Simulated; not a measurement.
Reactions of CH₆F₂Si₂ (`F[SiH2]C[SiH2]F`).

Computed with an electronic-structure code on PBE0-D4/def2-TZVP structures; ΔE is electronic, products minus reactants. CCSD(T)/CBS adds triple-zeta CCSD(T) − MP2 to the extrapolated MP2 energy (def2 sets, frozen cores). This one scheme is used for every species, atoms too. DFT in def2-TZVPP. B3LYP here is the variant with VWN-RPA as its local correlation; programs differ in this. Open shells (•) are unrestricted, without spin–orbit coupling. Spin–orbit coupling would lower the free atoms: a little for C, F, Si. Each species was taken in one conformer, which may not be the lowest.

| reaction | CCSD(T)/CBS(def2) (kcal/mol) |
| --- | --- |
| `F[SiH2]C[SiH2]F` → C• + 2 F• + 6 H• + 2 Si• | 960.9 |
| `F[SiH2]C[SiH2]F` + `[SiH3]N[SiH3]` → `F[SiH2]N([SiH3])[SiH3]` + `C[SiH2]F` | ? |
| `F[SiH2]C[SiH2]F` + CH₄ → `C[SiH2]C[SiH2]F` + H–F | 33.0 |
| `F[SiH2]C[SiH2]F` + `BNC` → `BN(C)[SiH2]F` + `C[SiH2]F` | -10.9 |
| `F[SiH2]C[SiH2]F` + `O[SiH](F)F` → `F[SiH2]O[SiH](F)F` + `C[SiH2]F` | -28.2 |
| `F[SiH2]C[SiH2]F` → `[CH2]` (triplet) + `F[SiH2][SiH2]F` | 123.6 |
| `F[SiH2]C[SiH2]F` + `F[SiH](F)F` → `F[SiH2][SiH](F)F` + `FC[SiH2]F` | ? |
| `F[SiH2]C[SiH2]F` + acetylene → `C#CC[SiH2]F` + `F[SiH3]` | 8.6 |
| `F[SiH2]C[SiH2]F` → F• + `F[SiH2]C[SiH2]`• | ? |
| `F[SiH2]C[SiH2]F` + `CO[CH2][AlH][CH3]` → `[CH3][AlH][CH2][SiH2]F` + `COC[SiH2]F` | -2.4 |

(1) Fill in the missing values. (An estimate is asked.)

Largest T1 diagnostic: 0.013, for `C#C`.

Results:

(1) The calculation gave: `F[SiH2]C[SiH2]F` + `[SiH3]N[SiH3]` → `F[SiH2]N([SiH3])[SiH3]` + `C[SiH2]F`: -17.2 kcal/mol; `F[SiH2]C[SiH2]F` + `F[SiH](F)F` → `F[SiH2][SiH](F)F` + `FC[SiH2]F`: +77.4 kcal/mol; `F[SiH2]C[SiH2]F` → F• + `F[SiH2]C[SiH2]`•: +158.2 kcal/mol.

Wall times of runs on species here (2 to 14 atoms): PBE0-D4/def2-TZVPP single point (23 runs), 0.15 to 4.7 s each; PBE0-D4/def2-TZVP vibrational analysis (18 runs), 1.2 s to 3.9 min each. They ran on 2 to 4 threads of various AMD EPYC, Arm Neoverse and Intel Xeon processors (where recorded). Some hosts were shared, so the times are rough. The program was a development build.
